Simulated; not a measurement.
Someone proposes this structure and relaxes it. [H9Si4]+ (intended: bonds 9 H–Si, 3 Si–Si), torsions set: Si1-Si2-Si3-Si4 = 60 deg, Si2-Si3-Si4-H11 = 90 deg.

```xyz
13

Si     2.5002     1.5601    -0.2045
Si     1.2400    -0.4468    -0.2008
Si    -0.7791    -1.3743     0.6340
Si    -2.6733    -0.2010    -0.1363
H      3.8527     1.3565    -0.7347
H      2.5415     2.0440     1.1777
H      1.7284     2.4695    -1.0597
H      1.9280    -1.3911    -1.0980
H     -0.6675    -2.8015     0.2790
H     -0.5343    -1.3170     2.0874
H     -3.1498    -0.7739    -1.3868
H     -3.6777    -0.3310     0.9242
H     -2.3091     1.2066    -0.2812
```
Charge +1, spin multiplicity 1.

Method: PBE0/def2-TZVP, restricted.

After 35 energy evaluations the energy has fallen by 79.4 kJ/mol and it rearranges. Against the intended bonding: Newly counted as bonds: Si2–H13 (3.92 → 1.68 Å). The end point (C1): minimum.

Final geometry:
```xyz
13

Si     1.8822     1.5954    -0.0593
Si     0.5708    -0.2962    -0.5873
Si    -0.4465    -1.7306     0.9476
Si    -2.0344    -0.3480    -0.0175
H      3.2425     1.0455     0.1357
H      1.3002     2.1389     1.1884
H      1.7808     2.5254    -1.2044
H      0.6329    -0.9044    -1.9390
H     -0.5119    -3.1421     0.5255
H     -0.1772    -1.4249     2.3654
H     -2.8359    -0.7957    -1.1742
H     -2.5226     0.8412     0.7109
H     -0.8809     0.4956    -0.8915
```

On the way the run lingered on a plateau 57.1 kJ/mol above its end. Bonds are judged by distance (1.2 times the sum of covalent radii, 1.32 for bridging hydrogen, 1.5 where pieces are held stiffly; atoms across a flat four-ring of two O, N, S or halogen bridges, and doubly bridged s-block atoms, are not joined).
